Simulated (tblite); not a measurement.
F$_{5}$OSi$_{2}$, charge +1, singlet, geometry from GFN2-xTB (a state made from the parent by changing its charge); tblite 0.6.0 with GFN1-xTB.

Input for tblite:
```
$ tblite run mol.xyz --method gfn1 --charge 1 --spin 0 --etemp 2000 --json tblite.json --no-restart

# file mol.xyz
8

F      2.52606078    -1.37086300     0.02894850
Si     1.70176442    -0.09884788    -0.25710562
F      2.52661788     1.08525068    -0.80212720
O      0.18977951    -0.01893190    -0.02059400
Si    -1.49023487     0.08533980     0.22694552
F     -1.61934745     1.12209187     1.37565605
F     -1.90269883    -1.36080255     0.61210987
F     -2.02837124     0.56216390    -1.14936577
```

Question: Predict the main parts of the log of this tblite run.

Answer: 
```
xTB calculator
 | screened Coulomb repulsion
 | Coulomb electrostatics
 |  * isotropic Klopman-Ohno-Mataga-Nishimoto electrostatics
 |  * onsite third-order electrostatics
 | DFT-D3(BJ) dispersion correction

halogen bonding energy    0.0000000000000E+00 Eh
repulsion energy          1.3250754979991E-01 Eh
dispersion energy        -2.6000568216337E-03 Eh
number of electrons       4.8000000000000E+01 e
integral cutoff           2.8146159136829E+01 bohr

------------------------------------------------------------
  cycle        total energy    energy error   density error
------------------------------------------------------------
      1     -32.76241538017  -3.2892323E+01   8.8729327E-01
      2     -33.59136674634  -8.2895137E-01   5.4425132E-01
      3     -33.73095853102  -1.3959178E-01   3.7501449E-01
      4     -33.97044728354  -2.3948875E-01   1.4329941E-01
      5     -34.06489299449  -9.4445711E-02   4.8249120E-02
      6     -34.07257254093  -7.6795464E-03   2.4363509E-02
      7     -34.07340910066  -8.3655973E-04   1.8126731E-02
      8     -34.07452162490  -1.1125242E-03   1.0197979E-02
      9     -34.07501002566  -4.8840075E-04   6.8205921E-04
     10     -34.07501171389  -1.6882281E-06   2.9388376E-04
     11     -34.07501205036  -3.3647324E-07   1.3470932E-05
------------------------------------------------------------

electronic energy        -3.4204919543337E+01 Eh
total energy             -3.4075012050359E+01 Eh

Post processing:
 | Mayer-Wiberg bond orders

[Info] JSON dump of results written to 'tblite.json'
```
